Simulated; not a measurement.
All-electron atom: Ge+ in [Ar] 3d10 4s2 4p1. All-electron calculation, Dirac Kohn-Sham, PBE, spin-unpolarised, spherical densities, finite nucleus; open shells fill j = l - 1/2 first; Fermi nuclear charge, rms radius 4.0742 fm. Program: a radial shooting solver on a logarithmic mesh with Libxc functionals.

Normalised radial functions P(r) = r R(r) (large component), r in bohr:

r           3p1/2    4s1/2
0.00236    0.0034   0.0307
0.003577   0.0066   0.0441
0.005379   0.0131   0.0618
0.008089   0.0262   0.0836
0.01216    0.0524   0.1074
0.01844    0.1040   0.1266
0.02773    0.1959   0.1264
0.0417     0.3445   0.0862
0.06321    0.5449  -0.0133
0.09506    0.7056  -0.1478
0.143      0.6325  -0.2225
0.215      0.1132  -0.1004
0.3259    -0.7600   0.2082
0.4901    -1.3285   0.3589
0.737     -1.1266   0.0514
1.117     -0.5120  -0.5081
1.68      -0.1181  -0.7809
2.526     -0.0109  -0.5826
3.799     -0.0003  -0.2187
5.759     0.0000  -0.0331
8.661     0.0000  -0.0015

3p1/2: eigenvalue -127.41 eV, 1 radial node at r = 0.228 bohr, <r> = 0.640 bohr, 90 % of the charge inside 0.984 bohr. 4s1/2: eigenvalue -19.807 eV, 3 radial nodes at r = 0.0605, 0.249, 0.767 bohr, <r> = 2.03 bohr, 90 % of the charge inside 3.04 bohr.

The run behind this took 0.16 s of wall time on one thread (processor not recorded).
